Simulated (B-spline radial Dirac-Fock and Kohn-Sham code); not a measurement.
The computed values come from a radial B-spline solver: independent-particle radiative and Coulomb Auger rates from relativistic LDA hole-state orbitals, with Dirac-Fock energies. Free neutral atoms.

Problem. Order these holes by natural width, smallest first.
A. Rf K (1s)
B. Bi L3 (2p3/2)
C. Eu M4 (3d3/2)
D. Zn L3 (2p3/2)
E. Eu L3 (2p3/2)

Solution. D (0.705 eV), C (1.26 eV), E (3.63 eV), B (6.25 eV), A (150 eV).
